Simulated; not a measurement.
C₂H₈AlNO. Charge 0, multiplicity 1. The bonds changed during the relaxation, so this is another structure than the one it started from. The geometry is a stationary point of PBE0-D4/def2-TZVP. It is one conformer, not always the lowest.

```xyz
13

C    -1.144    0.211   -0.909
N     0.205    0.485   -0.425
C     0.471    0.122    1.051
O    -0.673   -0.051    1.814
Al    1.401   -1.111   -0.154
H    -1.411   -0.819   -0.672
H    -1.166    0.334   -1.993
H    -1.891    0.867   -0.455
H     0.489    1.426   -0.662
H     1.116    0.919    1.435
H    -1.003    0.803    2.114
H     2.939   -0.795   -0.400
H     0.668   -2.390   -0.743
```

**Question.** What is the dipole moment at r2SCAN/def2-TZVPP? (Best estimate.)

**Answer.** The program gave: 4.23 D, with components (-1.83, 3.80, -0.34) D in this frame, pointing from negative to positive charge.

**Question.** And with PBE, B3LYP, ωB97M-V? (An estimate is asked.)

**Answer.** Computed: PBE 4.20 D, B3LYP 4.14 D, ωB97M-V 4.14 D.

**Question.** Give the Mulliken charges with r2SCAN, B3LYP, PBE in def2-TZVPP. (Best estimate.)

**Answer.** The program gave:
```csv
atom,r2SCAN,B3LYP,PBE
C1,-0.08,-0.21,-0.21
N2,-0.08,-0.10,-0.05
C3,-0.09,-0.06,-0.09
O4,-0.35,-0.33,-0.29
Al5,0.40,0.34,0.23
H6,0.09,0.13,0.12
H7,0.07,0.11,0.10
H8,0.05,0.09,0.08
H9,0.12,0.12,0.13
H10,0.06,0.08,0.08
H11,0.18,0.17,0.17
H12,-0.18,-0.17,-0.14
H13,-0.19,-0.18,-0.15
```

B3LYP here is the variant with VWN-RPA as its local correlation; programs differ in this.

Wall times of runs on this molecule (13 atoms): PBE0-D4/def2-TZVPP single point, 2.7 s; wB97M-V/def2-TZVPP single point, 11 s; PBE0-D4/def2-TZVP relaxation, 34 s. They ran on 4 threads of Arm Neoverse V2. The hosts were shared, so the times are rough. The program was a development build.
